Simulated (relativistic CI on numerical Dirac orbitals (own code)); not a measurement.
## Slater and spin-orbit integrals, Pa LXIX

These numbers are calculated, not measured: Dirac-Coulomb-Breit CI, KLI orbitals optimised for each configuration, model QED (radiative potential, 1s self-energy scaled to tabulated hydrogen-like ionisation energies), unscaled Slater integrals (own radial code, finite nucleus).

Slater integrals F^k, G^k are unscaled and averaged over j, outside the closed core [Ne]; ζ comes from projecting the Hamiltonian with its Breit term on Σ l·s of the shell.

- 3s2 3p6 3d5: F^2(3d,3d) = 778010, F^4(3d,3d) = 502760, ζ(3d) = 614870 cm⁻¹; <r>(3d) = 0.1314, <r^2>(3d) = 0.01998 (bohr units).
- 3s2 3p5 3d6: ζ(3p) = 4.9125e+06, F^2(3d,3d) = 777240, F^4(3d,3d) = 502240, F^2(3p,3d) = 673960, G^1(3p,3d) = 714500, G^3(3p,3d) = 476830, ζ(3d) = 611310 cm⁻¹; <r>(3p) = 0.1451, <r^2>(3p) = 0.02454, <r>(3d) = 0.1315, <r^2>(3d) = 0.02002 (bohr units).
- 3s2 3p4 3d7: F^2(3p,3p) = 663910, ζ(3p) = 4.9113e+06, F^2(3d,3d) = 776450, F^4(3d,3d) = 501710, F^2(3p,3d) = 673620, G^1(3p,3d) = 714560, G^3(3p,3d) = 476750, ζ(3d) = 607770 cm⁻¹; <r>(3p) = 0.1452, <r^2>(3p) = 0.02457, <r>(3d) = 0.1316, <r^2>(3d) = 0.02005 (bohr units).

Problem. Give the Racah parameters of the d shell in 3s2 3p6 3d5.

Solution. B = F²/49 − 5F⁴/441 = 10177 cm⁻¹ and C = 35F⁴/441 = 39902 cm⁻¹.

Averages of the first 10 configurations, taken without configuration mixing, which lowers the lowest level and can move excited configurations by several eV; other configurations of the list can lie among them:

| Configuration | Parity | States | Average energy above the lowest level (eV) |
| --- | --- | --- | --- |
| 3s2 3p6 3d5 | even | 252 | 390.9 |
| 3s2 3p5 3d6 | odd | 1260 | 1245.0 |
| 3s2 3p4 3d7 | even | 1800 | 2110.1 |
| 3s 3p6 3d6 | even | 420 | 2179.3 |
| 3p6 3d7 | even | 120 | 3982.3 |
| 3s 3p5 3d7 | odd | 1440 | 3031.3 |
| 3s2 3p6 3d4 4s | even | 420 | 3429.4 |
| 3s2 3p6 3d4 4p | odd | 1260 | 3787.7 |
| 3s2 3p4 3d6 4s | even | 6300 | 5123.6 |
| 3s2 3p5 3d5 4s | odd | 3024 | 4271.0 |

Timing: the calculation behind this needed 1.8 s (wall time) on one thread (processor not recorded).
